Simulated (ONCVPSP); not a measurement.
## Configuration tests for mendelevium (ONCV)

```
Element                 : mendelevium
Generator               : ONCVPSP 4.0.1
Type                    : optimised norm-conserving Vanderbilt (ONCV)
Functional              : PBE
Relativity              : scalar-relativistic
Frozen core             : [Xe] 4f14 5d10 5f12
Valence charge          : 11
Reference configuration : 6s2 6p6 6d1 (charge +2)
Partial waves           : 6s: rc 1.30 bohr, ncon 5, nbas 8, qcut 4.8 1/bohr, 2 projectors, debl 3.3 Ha; 6p: rc 1.50 bohr, ncon 4, nbas 8, qcut 6 1/bohr, 2 projectors, debl 3.2 Ha; 6d: rc 2.75 bohr, ncon 4, nbas 8, qcut 6 1/bohr, 2 projectors, debl 1 Ha
Local potential         : polynomial inside 1.15 bohr (lpopt 3, dvloc0 0 Ha)
Core correction         : Teter function, fcfact 5.5, rcfact 1.2
```

Energies are relative to the spin-unpolarised reference configuration 6s2 6p6 6d1; without spin polarisation the order of configurations can differ from experiment. Not all tests gave a result: 1 of 4 tests not solved or not reliable.

```tsv
valence configuration	charge	ΔE all-electron (eV)	error AE − PS (meV)
6s2 6p6 6d1 7s1	+1	-13.788	+40
6s2 6p6 6d0	+3	18.981	-42
6s2 6p6 6d2 7s1	0	-18.017	+64
```

Levels in the configuration 6s2 6p6 6d2 7s1:

```csv
level,all-electron (eV),pseudo (eV)
6s,-66.002,-65.731
6p,-28.304,-28.134
6d,-1.361,-1.386
7s,-4.890,-4.957
```

Note: no bound ghost flagged; GHOST(+) flagged for s at 15.4 eV, p at 146.0 eV.

Cost: the ONCVPSP run behind this needed 7.1 s of wall time on one thread (processor not recorded).
